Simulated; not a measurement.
Steps of a relaxation of CH2NOSb (`O=[C]1[NH][SbH]1`) with RKS PBE0-D4/def2-TZVP.

```sh
$ dft run in.yaml --threads 2 --pin off --events-out ev --progress --plain --max-ram 4352MiB
```

```yaml
crystal:
  periodic: [false, false, false]
  atoms:
    - {symbol: O, position_ang: [-0.678123, -1.750580, -0.893745]}
    - {symbol: C, position_ang: [-0.118223, -0.774317, -0.479202]}
    - {symbol: N, position_ang: [0.676457, -0.275957, 0.426908]}
    - {symbol: Sb, position_ang: [0.287578, 1.549032, -0.661203]}
    - {symbol: H, position_ang: [1.023016, -0.717113, 1.290768]}
    - {symbol: H, position_ang: [-1.148505, 1.904835, 0.270274]}
basis:
  gaussian: {orbitals: def2-TZVP}
hamiltonian: {xc: pbe0, dispersion: d4}
relax: {f_tol: 0.005, max_steps: 150}
```

Positions (Å) and forces (eV/Å) along the path, 12 of 12 steps:

```xyz
6
step=1 energy=-11140.0840 eV
O    -0.678   -1.751   -0.894    0.716    1.313    0.497
C    -0.118   -0.774   -0.479   -0.035   -0.483    0.180
N     0.676   -0.276    0.427   -0.363   -0.056   -0.413
Sb    0.288    1.549   -0.661   -0.350   -0.922    0.505
H     1.023   -0.717    1.291   -0.291    0.213   -0.564
H    -1.149    1.905    0.270    0.323   -0.065   -0.204
6
step=2 energy=-11140.1480 eV
O    -0.687   -1.689   -0.884    0.108   -0.065    0.057
C    -0.104   -0.741   -0.477   -0.274    0.006   -0.133
N     0.694   -0.266    0.422    0.209   -0.176    0.293
Sb    0.262    1.487   -0.652    0.310    0.096   -0.222
H     1.002   -0.705    1.288   -0.081    0.088   -0.173
H    -1.125    1.849    0.257   -0.272    0.051    0.177
6
step=3 energy=-11140.1542 eV
O    -0.681   -1.696   -0.884    0.045    0.001    0.070
C    -0.113   -0.741   -0.473   -0.065    0.015   -0.122
N     0.690   -0.266    0.424    0.071   -0.071    0.084
Sb    0.275    1.494   -0.656    0.008   -0.003    0.003
H     1.004   -0.707    1.282   -0.038    0.033   -0.048
H    -1.133    1.851    0.261   -0.021    0.025    0.013
6
step=4 energy=-11140.1549 eV
O    -0.679   -1.701   -0.881    0.042   -0.012    0.033
C    -0.109   -0.745   -0.477   -0.082    0.053   -0.056
N     0.693   -0.269    0.419    0.053   -0.016    0.017
Sb    0.274    1.494   -0.655   -0.016   -0.012    0.019
H     0.998   -0.705    1.283   -0.016   -0.003    0.002
H    -1.134    1.862    0.266    0.019   -0.011   -0.015
6
step=5 energy=-11140.1552 eV
O    -0.678   -1.701   -0.880    0.010   -0.035    0.013
C    -0.110   -0.743   -0.478   -0.047    0.062   -0.040
N     0.695   -0.269    0.418    0.043   -0.001    0.004
Sb    0.274    1.493   -0.655   -0.015   -0.004    0.012
H     0.995   -0.705    1.282   -0.006   -0.012    0.022
H    -1.134    1.861    0.266    0.015   -0.010   -0.012
6
step=6 energy=-11140.1559 eV
O    -0.680   -1.699   -0.873   -0.036   -0.049   -0.028
C    -0.110   -0.738   -0.482    0.016    0.041    0.019
N     0.705   -0.270    0.411    0.028    0.014   -0.010
Sb    0.275    1.493   -0.654   -0.004    0.007   -0.003
H     0.985   -0.703    1.284   -0.001   -0.011    0.025
H    -1.133    1.853    0.267   -0.002   -0.002   -0.003
6
step=7 energy=-11140.1561 eV
O    -0.683   -1.696   -0.869   -0.021   -0.014   -0.020
C    -0.108   -0.734   -0.483    0.016   -0.001    0.026
N     0.713   -0.272    0.408    0.013    0.010   -0.011
Sb    0.275    1.493   -0.653   -0.001    0.009   -0.005
H     0.980   -0.702    1.286   -0.005   -0.002    0.008
H    -1.135    1.847    0.266   -0.002   -0.002    0.001
6
step=8 energy=-11140.1562 eV
O    -0.687   -1.692   -0.867    0.005    0.017   -0.006
C    -0.106   -0.733   -0.485   -0.004   -0.028    0.018
N     0.721   -0.273    0.404    0.007   -0.002   -0.004
Sb    0.277    1.493   -0.653   -0.003    0.010   -0.001
H     0.974   -0.700    1.288   -0.006    0.003   -0.005
H    -1.136    1.840    0.266    0.001    0.001   -0.002
6
step=9 energy=-11140.1562 eV
O    -0.690   -1.692   -0.866    0.000    0.002    0.001
C    -0.106   -0.734   -0.484    0.010    0.017    0.000
N     0.726   -0.274    0.401   -0.010   -0.002   -0.002
Sb    0.277    1.495   -0.652    0.011   -0.014   -0.018
H     0.971   -0.697    1.289    0.001   -0.004    0.005
H    -1.136    1.838    0.266   -0.012    0.000    0.014
6
step=10 energy=-11140.1563 eV
O    -0.689   -1.690   -0.867   -0.006   -0.010    0.000
C    -0.105   -0.733   -0.484    0.001    0.003   -0.008
N     0.725   -0.274    0.401    0.004    0.002    0.005
Sb    0.277    1.494   -0.654    0.000    0.002    0.004
H     0.970   -0.697    1.290    0.001    0.001    0.000
H    -1.135    1.836    0.268   -0.001    0.002   -0.002
6
step=11 energy=-11140.1563 eV
O    -0.689   -1.691   -0.867    0.002   -0.001   -0.003
C    -0.105   -0.734   -0.485   -0.006    0.002    0.006
N     0.725   -0.274    0.402    0.002    0.001   -0.002
Sb    0.276    1.494   -0.654    0.001    0.001    0.000
H     0.971   -0.697    1.290    0.000   -0.001    0.000
H    -1.136    1.838    0.267    0.001   -0.002   -0.001
6
step=12 energy=-11140.1563 eV
O    -0.689   -1.691   -0.867    0.000    0.004    0.001
C    -0.106   -0.733   -0.484    0.003   -0.002    0.000
N     0.725   -0.274    0.402   -0.003   -0.001   -0.001
Sb    0.277    1.494   -0.653   -0.001   -0.001    0.000
H     0.971   -0.698    1.289    0.000    0.000    0.000
H    -1.136    1.838    0.267    0.000    0.000    0.000
```

It took 43 s on 2 threads of an Arm Neoverse V1 on a shared host, with 0.31 GiB of host memory at the peak.
